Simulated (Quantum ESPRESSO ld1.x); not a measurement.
All-electron atom: the fermium ion Fm+ in [Rn] 5f12 7s1 (the NIST ground configuration). Method: Dirac Kohn-Sham, PBEsol, spin-unpolarised, spherical densities, point nucleus; open shells are shared between the two j in proportion to 2j + 1; computed with ld1.x of Quantum ESPRESSO 7.5.

Spin-orbit splittings of the eigenvalues, e(l+1/2) - e(l-1/2), with zeta = 2 splitting/(2l+1) and mean radii in bohr:

shell  occ.  splitting (eV)  zeta (eV)  <r> j=l-1/2  <r> j=l+1/2
2p        6            5853       3902      0.03949      0.05090
3p        6            1378      918.8       0.1208       0.1412
3d       10           264.3      105.7       0.1211       0.1270
4p        6           374.2      249.5       0.2760       0.3149
4d       10           66.30      26.52       0.3085       0.3196
4f       14           18.42      5.262       0.3023       0.3076
5p        6           97.12      64.75       0.5840       0.6659
5d       10           14.32      5.727       0.7282       0.7562
5f       12           1.961     0.5603        1.099        1.145
6p        6           14.69      9.796        1.401        1.689

Timing: the calculation behind this took 0.89 s of wall time on one thread (processor not recorded).
